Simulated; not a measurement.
Reactions of `CB([SiH3])[SiH3]`.

Calculated with an electronic-structure code (gas phase, PBE0-D4/def2-TZVP geometries, no zero-point term in ΔE). CCSD(T)/CBS is the MP2 limit (def2-TZVPP, def2-QZVPP) plus CCSD(T) − MP2 in def2-TZVPP, frozen cores. This one scheme is used for every species. DFT in def2-TZVPP. Scalar relativity is left out up to krypton. One conformer a species, not always the lowest. Close contacts that the SMILES don't draw, and that count in the energies: S···B 2.16 Å in `[SiH3]B([SiH3])C=S`.

| reaction | ωB97M-V (kJ/mol) |
| --- | --- |
| `CB([SiH3])[SiH3]` + H₂ → `[SiH3]B[SiH3]` + CH₄ | -17 |
| `CB([SiH3])[SiH3]` + H₂ → `CB[SiH3]` + SiH₄ | -36 |
| `CB([SiH3])[SiH3]` + `C=S` → `[SiH3]B([SiH3])C=S` + CH₄ | -60 |
| `CB([SiH3])[SiH3]` + `C[O][Zn][O]C` → `C[O][Zn][O][SiH3]` + `CB(C)[SiH3]` | -237 |
| `CB([SiH3])[SiH3]` + `[CH3][AlH][OH]` → `[CH3][AlH][O][SiH3]` + `CB[SiH3]` | -121 |

(1) Give the CCSD(T)/CBS values in the same order. (An estimate is asked.)

Largest T1 diagnostic: 0.021, for `[SiH3]B([SiH3])C=S`.

Results:

(1) Computed: -18, -32, -61, -238, -119 kJ/mol.

Wall times of runs on species here: PBE0-D4/def2-TZVP vibrational analysis (12 runs), 0.15 s to 3.6 min each. They ran on 2 to 4 threads of various AMD EPYC, Arm Neoverse and Intel Xeon processors (where recorded), plus one NVIDIA H100 GPU for 2 of the runs. Some shared hosts and GPUs; development build.
